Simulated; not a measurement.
Species: Bh VIII. Configuration: [Rn] 5f14.

Calculated with a radial shooting solver on a logarithmic mesh with Libxc functionals: non-relativistic Kohn-Sham, PBE, spin-polarised, spherical densities, point nucleus; relativity is left out, which matters for an element this heavy.

Energy parts (eV):
part                       energy
total                  -999452.76
kinetic                 999286.16
electron-nucleus      -2361985.42
Hartree                 378353.22
exchange-correlation    -15106.72

Orbitals (lengths in bohr, moments of r in powers of bohr; <r^-3> diverges for s and p1/2; r(90%) holds 90 % of the orbital's charge):
orbital,occ.,eigenvalue (eV),r(90%),<r^-3>,<1/r>
1s,2,-137557.4,0.0251,-,106.4
2s,2,-24673.09,0.0899,-,25.40
2p,6,-23994.59,0.0796,45090,25.46
3s,2,-6600.201,0.210,-,10.14
3p,6,-6256.866,0.203,10540,10.11
3d,10,-5615.113,0.181,1951,10.08
4s,2,-1867.765,0.426,-,4.733
4p,6,-1700.729,0.427,2931,4.666
4d,10,-1387.048,0.424,508.2,4.538
4f,14,-945.9115,0.408,141.7,4.351
5s,2,-497.2412,0.835,-,2.302
5p,6,-426.0972,0.865,792.1,2.218
5d,10,-297.8119,0.941,120.7,2.033
5f,14,-137.8445,1.18,23.51,1.660
6s,2,-142.5309,1.76,-,1.032
6p,6,-119.6089,1.90,152.1,0.9517

The highest occupied level is 6p at -119.61 eV. For comparison, the ionisation energy in NIST's Atomic Spectra Database is 134 eV (theoretical). In exact Kohn-Sham theory the highest level is minus the ionisation energy, but local and semilocal functionals leave it too shallow, through self-interaction and a potential that decays too fast; potentials with the right tail come closer. The electron density at the nucleus is 8.887e+05 e/bohr^3.

The run behind this took 0.21 s of wall time on one thread (processor not recorded).
